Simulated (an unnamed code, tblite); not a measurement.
Cost and result up the ladder for [In(NMe2)H3]- (C₂H₉InN⁻) (13 atoms). The state is a singlet with charge -1. Geometry: PBE0-D4/def2-SVPD.

```xyz
13

In   -0.738   -1.416   -1.040
N     0.014   -0.058    0.473
C    -0.712    1.155    0.656
C     1.419    0.178    0.473
H    -0.453    1.654    1.621
H    -1.798    0.967    0.671
H    -0.528    1.928   -0.137
H     1.977   -0.765    0.348
H     1.771    0.873   -0.335
H     1.765    0.638    1.431
H    -2.461   -1.630   -0.656
H     0.243   -2.889   -0.871
H    -0.500   -0.636   -2.635
```

The unnamed code on 4 threads of Arm Neoverse V1 on a shared host; xTB runs through tblite on one thread. Times are rough, summed over both states, and most runs start from the orbitals of an earlier one. PBE0-D4/def2-TZVPD serves as the yardstick here, not as an exact answer. The other state is a triplet.

In the def2 sets In takes a core potential; there is no spin–orbit coupling. The xTB rows come from tblite.

xTB has no spin-polarisation term.

```tsv
level	functions	vertical triplet (eV)	difference from PBE0-D4/def2-TZVPD (eV)	remarks
GFN2-xTB	30	6.66	3.34	–
PBE-D4/def2-TZVPD	248	3.19	-0.13	HOMO above zero (singlet), HOMO above zero (triplet)
r2SCAN-D4/def2-TZVPD (with forces)	248	3.25	-0.07	HOMO above zero (triplet)
PBE0-D4/def2-TZVPD	248	3.32	0.00	HOMO above zero (triplet)
```

Task: Estimate how long each takes.

Result: PBE-D4/def2-TZVPD 19 s; r2SCAN-D4/def2-TZVPD (with forces) 23 s; PBE0-D4/def2-TZVPD 26 s. On shared hardware such times vary by a factor of up to 3.

Timing (inputs of 13 atoms), wall time on Arm Neoverse V1: PBE0-D4/def2-TZVPD single point in the unnamed code (2 runs), 4.3 to 22 s each on 4 threads. Each time covers all that its run computed. The machines were shared, so the times are rough. The unnamed code was a development build.
